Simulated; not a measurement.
Effect of the nuclear size on neutral seaborgium, [Rn] 5f14 6d4 7s2. Method: Dirac Kohn-Sham, LDA (Slater exchange, Perdew-Wang correlation), spin-unpolarised, spherical densities, finite nucleus; open shells are shared between the two j in proportion to 2j + 1; Fermi nuclear charge, rms radius 5.97 fm; computed with a radial shooting solver on a logarithmic mesh with Libxc functionals. The rms radius is varied about that value; shifts are against it.

rms radius (fm)  total energy shift (eV)  density at nucleus (e/bohr^3)  1s1/2 shift (meV)  2s1/2 shift (meV)  6s1/2 shift (meV)  6p1/2 shift (meV)  7s1/2 shift (meV)  6d5/2 shift (meV)  7p1/2 (empty) shift (meV)
4.9165                              -478                      2.386e+07            -176000             -34800               -142              -9.82              -12.1               5.77                       1.38
5.7399                              -105                      2.107e+07             -38500              -7610              -31.1              -2.17              -2.64               1.27                      0.301
5.9666                                 0                      2.043e+07              0.000              0.000              0.000              0.000              0.000              0.000                      0.000
6.1635                              91.7                       1.99e+07              33700               6660               27.2               1.90               2.31              -1.11                     -0.263
6.6408                               317                      1.875e+07             116000              23000               93.8               6.59               7.96              -3.82                     -0.906

Slopes of the eigenvalues against <r^2> in GHz/fm^2, as finite differences over the two radii next to the reference (eigenvalue slopes, not the field-shift constants of lines): 1s1/2 3460000, 2s1/2 684000, 6s1/2 2800, 6p1/2 195, 7s1/2 237, 6d5/2 -114, 7p1/2 (empty) -27.1.

Timing: 5 timed runs behind this needed 0.33 to 0.34 s of wall time each (median 0.34 s), on one thread of Intel Xeon Platinum 8259CL. The hosts were shared with other jobs.
